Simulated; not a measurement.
Q: Ionisation of the protactinium ion Pa3+, [Rn] 5f2, to [Rn] 5f1 as the strength of local exchange is varied. Calculated with a radial shooting solver on a logarithmic mesh with Libxc functionals: scalar-relativistic Kohn-Sham, Slater X-alpha exchange (alpha = 2/3 is LDA exchange), no correlation, spin-polarised, spherical densities, finite nucleus; open shells are filled with parallel spins first (spin-orbit coupling, left out, can overturn this in heavy ions); Fermi nuclear charge, rms radius 5.6995 fm.

| alpha | E(Pa3+) (hartree) | exchange (hartree) | IE (eV) | -e of the level emptied (eV) | <r> of it (bohr) |
|---|---|---|---|---|---|
| 0.667 | -27166.3638 | -439.0345 | 30.101 | 23.485 (5f) | 1.493 |
| 0.738 | -27213.5010 | -486.6077 | 31.795 | 25.052 (5f) | 1.459 |
| 0.841 | -27282.0280 | -555.9079 | 34.338 | 27.423 (5f) | 1.414 |
| 0.869 | -27300.6864 | -574.8052 | 35.047 | 28.087 (5f) | 1.403 |
| 1.036 | -27412.2327 | -688.0315 | 39.420 | 32.210 (5f) | 1.342 |
| x | -27346.7198 | -621.4798 | 36.823 | 29.757 (5f) | 1.376 |

Which alpha was used in the last row?

A: alpha = 0.938. NIST Atomic Spectra Database: 30.9 +/- 0.4 eV (semi-empirical). The Delta-SCF value meets it near alpha = 0.70. Open shells are spherical and high-spin; term and fine-structure splittings are not resolved. Spin-orbit splitting is averaged out at the scalar-relativistic level.

Time and hardware: 12 timed runs behind this took 0.32 to 0.33 s of wall time each (median 0.32 s), on one thread (processor not recorded).
